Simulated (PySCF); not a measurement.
`O=[N+]([O-])c1ccco1`. The geometry is computed with PBE0-D3(BJ)/def2-SVP (gas phase).

```
atom  x, y, z in Å
O1     2.5465   -0.9792   -0.7534
N2     2.0259   -0.0588   -0.1669
O3     2.5923    0.8765    0.3600
C4     0.5977   -0.0513   -0.0724
C5    -0.2427    0.8368    0.5353
C6    -1.5472    0.3198    0.3002
C7    -1.3728   -0.8272   -0.4259
O8    -0.0689   -1.0544   -0.6529
H9     0.0583    1.7314    1.0728
H10   -2.4948    0.7421    0.6268
H11   -2.0629   -1.5593   -0.8370
```

Q: Work out the bond lengths O1=N2, N2–C4, C4–C5, C4–O8, C5–C6, C5–H9, C6–C7, C7–H11 in pm.

A: For O1=N2 the difference vector is (-0.5206, 0.9204, 0.5865) Å, of length 1.2092 Å. O1=N2 120.9; N2–C4 143.1; C4–C5 136.5; C4–O8 133.7; C5–C6 142.3; C5–H9 108.6; C6–C7 136.9; C7–H11 108.7 pm.

Q: How far are the heavy atoms from their best plane (unweighted least squares)?

A: 0.006 Å rms; none is more than 0.010 Å off.

Q: How far apart are these pairs, which share no bond: O1···C7, O3···C5, O3···C7, O8···H11?

A: O1···C7 3.936 Å (4 bonds apart); O3···C5 2.841 Å (3 bonds apart); O3···C7 4.387 Å (4 bonds apart); O8···H11 2.065 Å (2 bonds apart).

Q: What is the repulsion energy of the bare nuclei, Σ ZA·ZB/RAB?

A: 360.91 Eh over 55 pairs, with full nuclear charges and distances in bohr; the largest single term is 24.51 Eh (O1 with N2).

Q: What are the angles O1–N2–O3, O3–N2–C4, N2–C4–C5, C5–C4–O8, C6–C5–H9, C6–C7–O8?

A: From the scalar product of the two bond vectors; for O1–N2–O3 it is -0.8750 Å² over 1.2092 × 1.2138 Å², cos θ = -0.5962. O1–N2–O3 126.6°; O3–N2–C4 115.7°; N2–C4–C5 130.3°; C5–C4–O8 112.0°; C6–C5–H9 129.4°; C6–C7–O8 110.8°.

Q: Give the dihedral angles C5–C6–C7–O8, H10–C6–C7–H11, C5–C4–O8–C7, C4–C5–C6–H10.

A: C5–C6–C7–O8 0° (synperiplanar); H10–C6–C7–H11 0° (synperiplanar); C5–C4–O8–C7 0° (synperiplanar); C4–C5–C6–H10 180° (antiperiplanar). Dihedral signs follow IUPAC: positive where, seen along the central bond, the front bond turns clockwise onto the rear one.

Q: Write the matrix of distances between heavy atoms (Å, lower triangle).

A: 
```
O1    0.000
N2    1.209  0.000
O3    2.165  1.214  0.000
C4    2.263  1.431  2.242  0.000
C5    3.569  2.538  2.841  1.365  0.000
C6    4.422  3.623  4.177  2.208  1.423  0.000
C7    3.936  3.494  4.387  2.147  2.229  1.369  0.000
O8    2.618  2.370  3.440  1.337  2.240  2.232  1.343  0.000
```

Stationary, but not proved a minimum.

The B3LYP/pcJ-1 indirect spin-spin coupling run behind this (11 atoms in its input) took 27 s of wall time on one thread of Arm Neoverse V2, with a peak memory of 0.95 GiB. The host was shared with other jobs.
